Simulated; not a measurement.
Consider the redistribution: `O=C([SiH3])O[SiH2]F` + `C=C[SiH2]O[SiH3]` → `C=C[SiH2]O[SiH2]F` + `O=C([SiH3])O[SiH3]`.

Calculated with an electronic-structure code (gas phase, PBE0-D4/def2-TZVP geometries, no zero-point term in ΔE). CBS: MP2 limit from def2 TZ/QZ plus the TZ coupled-cluster correction, frozen cores. This one scheme is used for every species. Functionals use def2-TZVPP. One conformer a species, not always the lowest.

```
             level  ΔE (kcal/mol)  difference from CCSD(T)/CBS
            PBE-D4           -2.8                         -0.5
         r2SCAN-D4           -2.5                         -0.2
           PBE0-D4           -2.4                         -0.1
           ωB97X-V           -2.3                          0.0
           ωB97M-V           -2.3                          0.0
               PBE           -3.0                         -0.7
    MP2/def2-TZVPP           -2.4                         -0.1
CCSD(T)/def2-TZVPP           -2.3                          0.0
     HF/def2-QZVPP           -2.1                          0.2
     MP2/CBS(def2)           -2.3                          0.0
       CCSD(T)/CBS           -2.3                            0
```

Largest T1 diagnostic among the species: 0.016.

CCSD(T)/CBS has its own doubt, a few kJ/mol and more with outer-core shells, so smaller differences from it don't rank the levels.

Wall times of runs on species here (11 to 13 atoms): PBE-D4/def2-TZVPP single point (4 runs), 2.4 to 3.1 s each on 3 to 4 threads, plus one NVIDIA H100 GPU for one of the runs; CCSD(T)/def2-QZVPP single point, 3.9 min on one NVIDIA H100 GPU, with 3 threads. They ran on AMD EPYC 7B13 or Arm Neoverse V1 (where recorded). Some hosts and some GPUs were shared, so the times are rough. The program was a development build.
